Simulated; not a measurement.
Spin states of [GaH2]+ ([GaH2+]). Each multiplicity (1, 3) was relaxed separately, from its own r2SCANh/def2-TZVP geometry; that of the singlet:

```xyz
3

Ga     0.0000     0.0000     0.0001
H      0.2648    -1.4931     0.1041
H     -0.2648     1.4931    -0.1041
```

Charge 1. Energies are electronic, without zero-point terms. Only these multiplicities were tried. The multiplicity alone is fixed; the spatial state is the one that the search reached.

**Question.** Give the order of the spin states from frozen-core CCSD(T)/def2-TZVP (restricted for the singlet, unrestricted otherwise).

**Answer.** Singlet < triplet. The singlet lies lowest; the triplet follows 71.8 kcal/mol above it.

| state | ΔE (kcal/mol) | <S²> of the reference | point group | bonding | Hessian |
|---|---|---|---|---|---|
| singlet | 0.0 | 0.00 | D∞h | same bonds, linear | minimum |
| triplet | 71.8 | 2.05 | C2v | same bonds, bent, 72°, with the ligands H···H only 2.07 Å apart | minimum |

- singlet: distances Ga1–H2 1.528 Å, Ga1–H3 1.528 Å; angles at Ga1 180°.
- triplet: distances Ga1–H2 1.760 Å, Ga1–H3 1.759 Å; angles at Ga1 72°.
